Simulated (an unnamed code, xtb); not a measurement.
## C4H8GeO: which of two isomers lies lower

Structure I: `C=C/[C]([GeH3])=C/O`, a singlet. Structure II: `C=C/C(O)=[CH]/[GeH3]`, a singlet. Both are isolated molecules in the gas phase, relaxed with PBE0-D3(BJ)/def2-SVP; the shapes shown needn't be the lowest conformers.

I (Å):

```yaml
atoms:
  - { symbol: C, position_ang: [-1.1031, -0.4334, -2.6534] }
  - { symbol: C, position_ang: [-0.8914, -1.0373, -1.4743] }
  - { symbol: C, position_ang: [-0.2743, -0.4513, -0.2918] }
  - { symbol: C, position_ang: [-0.1409, -1.2121, 0.8205] }
  - { symbol: Ge, position_ang: [0.3382, 1.3913, -0.3360] }
  - { symbol: O, position_ang: [0.3898, -0.8718, 1.9962] }
  - { symbol: H, position_ang: [-1.5760, -0.9643, -3.4819] }
  - { symbol: H, position_ang: [-0.8151, 0.6063, -2.8394] }
  - { symbol: H, position_ang: [-1.2095, -2.0836, -1.3689] }
  - { symbol: H, position_ang: [0.9448, 1.7360, 1.0489] }
  - { symbol: H, position_ang: [-0.8202, 2.3680, -0.5958] }
  - { symbol: H, position_ang: [1.4354, 1.5992, -1.3926] }
  - { symbol: H, position_ang: [-0.4906, -2.2521, 0.8334] }
  - { symbol: H, position_ang: [0.6902, 0.0488, 1.9602] }
```

II (Å):

| atom | x (Å) | y (Å) | z (Å) |
| --- | --- | --- | --- |
| C | -1.2796 | -0.4221 | -3.0694 |
| C | -1.3331 | 0.0996 | -1.8370 |
| C | -0.3252 | -0.1030 | -0.7943 |
| C | -0.5171 | 0.2617 | 0.4898 |
| Ge | 0.8287 | -0.0043 | 1.8511 |
| O | 0.8315 | -0.7136 | -1.1442 |
| H | -0.4731 | -1.0900 | -3.3910 |
| H | -2.0620 | -0.2240 | -3.8048 |
| H | -2.1825 | 0.7251 | -1.5489 |
| H | 0.9532 | -0.6474 | -2.0980 |
| H | -1.4812 | 0.7062 | 0.7470 |
| H | 1.1136 | -1.5010 | 2.0795 |
| H | 2.1480 | 0.6875 | 1.4604 |
| H | 0.3151 | 0.6062 | 3.1693 |

Energies in hartree; the thermal terms are from GFN2-xTB frequencies at re-optimised GFN2-xTB minima (ideal gas, soft modes damped towards free rotors, one conformer each, 298.15 K, 1 atm) and include the zero-point energy:

|  | I | II |
| --- | --- | --- |
| E, CCSD(T)/def2-SVP | −2306.905224 | −2306.907059 |
| E, MP2/def2-SVP | −2306.821808 | −2306.822911 |
| E, MP2/def2-TZVPP | −2307.545776 | −2307.546275 |
| zero-point energy | 0.099391 | 0.099291 |
| H(298 K) − E | 0.108670 | 0.108715 |
| G(298 K) − E | 0.066249 | 0.065967 |

Correct the CCSD(T) difference for the basis set by the MP2 change, then work out ΔE, ΔE₀, ΔH and ΔG for I → II in kJ/mol (1 Eh = 2625.50 kJ/mol) and the equilibrium ratio [II]/[I].

1. Differences II − I: CCSD(T) −0.001835, MP2 in the small set −0.001103, MP2 in the large set −0.000499 Eh.
2. ΔE = −0.001835 + (−0.000499 − (−0.001103)) = −0.001231 Eh = −3.23 kJ/mol.
3. ΔE₀ = ΔE + ΔZPE = −0.001231 + (−0.000100) Eh = −3.49 kJ/mol.
4. ΔH = ΔE + (+0.000045) Eh = −3.11 kJ/mol.
5. ΔG = ΔE + (−0.000282) Eh = −3.97 kJ/mol, so ΔS = (ΔH − ΔG)/T = +2.9 J/(mol K).
6. kT = 0.9442 mEh, so K = [II]/[I] = exp(−ΔG/kT) = exp(+1.60) ≈ 5.

The two are too close for this level to say which is favoured. An error of 4 kJ/mol in ΔG would change K by a factor of 5. Mirror images and further conformers aren't counted.

As drawn, both hold the same kinds of bond in the same numbers.

Other levels gave ΔE = −7.6 (GFN2-xTB); −8.6 (HF/STO-3G, GFN2-xTB geometries); +2.3 (r2SCAN-D4/def2-SVP, GFN2-xTB geometries); +0.7 (PBE0-D3(BJ)/def2-SVP); −11.4 (HF/def2-SVP); −2.9 (MP2/def2-SVP); −4.8 (CCSD(T)/def2-SVP) kJ/mol. The correlated steps freeze 14 core orbitals; the filled d shell of Ge is correlated, in a basis made for valence electrons. Programs: unnamed code, xtb 6.7.1.

Wall times with 14 atoms in the input: unnamed code (10 runs), 0.32 to 79 s each. They ran on 2 threads of Arm Neoverse V1. Each time covers all that its run computed. The hosts were shared with other jobs. The unnamed code was a development build.
